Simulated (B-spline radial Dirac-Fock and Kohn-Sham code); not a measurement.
## Diagram lines of Hs⁷³⁺

System: hassium as Hs⁷³⁺ in the configuration [Ar] 3d10 4s2 4p5 (predicted ground configuration).

Method: Dirac-Fock energy differences between relaxed states, corrected for Breit and QED terms. Computed with a radial B-spline solver. A line energy is the difference of two single-hole energies; the list is a selection of electric-dipole transitions between resolved j subshells. No correlation.

| line | energy (eV) | wavelength (Å) |
| --- | --- | --- |
| K-M2 | 164482.4 | 0.075378 |
| K-L2 | 139358.6 | 0.088968 |
| L2-N1 | 31930.5 | 0.38829 |
| L2-M4 | 27996.0 | 0.44286 |
| L1-M2 | 26165.8 | 0.47384 |
| L2-M1 | 24657.0 | 0.50284 |
